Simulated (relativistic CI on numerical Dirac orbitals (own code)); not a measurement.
## Energy levels of Rf XXI

Calculated at this level of theory: Dirac-Coulomb-Breit CI, separate exchange-only KLI orbitals for each configuration, a model potential for QED, unscaled Slater integrals (own radial code, finite nucleus).

CI space (outside the closed core [Xe] 4f14 5d10): 5f⁴6s², 5f⁶, 5f⁵6s, 5f³6s²6p, 5f⁴6s6p, 5f⁵6p, 5f³6s6p², 5f³6s²5g, 5f³6s²6d, 5f²6s²6p6d, 5f³6s²7s, 5f³6s²7d, 5f³6s²8s, 5f²6s²6p², 5f6s²6p³, 5f²6s6p³, 5f6s²5g6p², 5f6s²6p²6d, 5f6s²6p²7s. Double excitations out of closed p, d and f shells are left out; levels of such configurations are missing from the list, as are those of other unlisted configurations, and high levels can miss mixing partners.

The lowest level is 5f⁴6s² ⁵I4, with 60 % of that term; Hund's rules for 5f⁴6s² give ⁵I with J = 4, in agreement.

```tsv
No.	Configuration	Term	J	E (eV)	%	Landé g	jj configuration (%)
1	5f⁴6s²	⁵I	4	0.0000	60	0.704	5f5/2^4 (81)
2	5f⁴6s²	³F	2	2.3291	32	0.874	5f5/2^4 (92)
3	5f⁴6s²	⁵I	5	2.8210	81	0.925	5f5/2^3 5f7/2 (89)
4	5f⁴6s²	⁵I	6	4.4865	61	1.014	5f5/2^3 5f7/2 (67)
5	5f⁴6s²	³G	4	4.5301	25	0.987	5f5/2^3 5f7/2 (77)
6	5f⁴6s²	⁵F	1	4.6658	67	0.195	5f5/2^3 5f7/2 (94)
7	5f⁴6s²	³K	7	5.2921	37	1.036	5f5/2^3 5f7/2 (78)
8	5f⁴6s²	⁵F	3	5.3353	44	1.063	5f5/2^3 5f7/2 (93)
9	5f⁴6s²	⁵G	2	5.5566	45	0.702	5f5/2^3 5f7/2 (92)
10	5f⁴6s²	⁵G	3	5.7661	49	0.982	5f5/2^3 5f7/2 (95)
11	5f⁴6s²	³K	8	5.7922	29	1.043	5f5/2^3 5f7/2 (87)
12	5f⁴6s²	⁵S	2	6.2056	36	1.485	5f5/2^3 5f7/2 (83)
13	5f⁴6s²	³G	5	6.9192	30	1.127	5f5/2^3 5f7/2 (74)
14	5f⁴6s²	³P	0	6.9768	50		5f5/2^4 (87)
15	5f⁴6s²	³K	6	7.3936	55	0.947	5f5/2^2 5f7/2^2 (75)
16	5f⁴6s²	⁵F	4	7.7447	45	1.204	5f5/2^3 5f7/2 (51)
17	5f⁴6s²	⁵I	7	8.0885	50	1.033	5f5/2^2 5f7/2^2 (67)
18	5f⁴6s²	⁵I	8	8.6581	41	1.076	5f5/2^2 5f7/2^2 (73)
19	5f⁴6s²	⁵G	4	9.0481	40	1.008	5f5/2^2 5f7/2^2 (85)
20	5f⁴6s²	⁵F	2	9.1984	45	1.060	5f5/2^2 5f7/2^2 (89)
21	5f⁴6s²	³F	4	9.2743	24	1.138	5f5/2^3 5f7/2 (65)
22	5f⁴6s²	⁵D	1	9.3521	72	1.496	5f5/2^3 5f7/2 (91)
23	5f⁴6s²	³G	3	9.3576	46	0.930	5f5/2^2 5f7/2^2 (94)
24	5f⁴6s²	⁵G	5	9.5612	33	1.174	5f5/2^2 5f7/2^2 (59)
25	5f⁴6s²	³I	5	9.6675	37	1.079	5f5/2^2 5f7/2^2 (66)
26	5f⁴6s²	³F	2	9.7054	30	1.237	5f5/2^2 5f7/2^2 (77)
27	5f⁴6s²	³P	1	9.8116	60	1.020	5f5/2^2 5f7/2^2 (93)
28	5f⁴6s²	⁵D	3	10.0299	28	1.244	5f5/2^2 5f7/2^2 (66)
29	5f⁴6s²	³H	6	10.1045	35	1.159	5f5/2^3 5f7/2 (55)
30	5f⁴6s²	³L	8	10.4321	65	1.011	5f5/2^2 5f7/2^2 (94)
```

Energies count from the lowest computed level. Filled j subshells are mostly left out of the jj labels.

The mean weight of the leading LS term, summed over parents, in these 30 levels is 45 %, and that of the leading jj configuration (from the same eigenvectors) 80 %, so jj coupling describes them better and the LS labels are nominal.

At this charge transitions that keep the count of f electrons are usually good to a few per cent. Terms inside the open d or f shell come out 10 to 20 % too wide with unscaled integrals. Levels that differ in their count of f electrons can be misplaced by several ten thousand cm⁻¹, since the correlation energy of f electrons is missing or only estimated; rates across such gaps can be off by orders of magnitude.

LS names give the leading component of a level, which can be under half, so a name can repeat, a term be missing and a line seem to break the LS rules.

The run behind this took 14 s on one thread of AMD EPYC 7R43 (Zen 3). The host was shared with other jobs, which can slow a run.
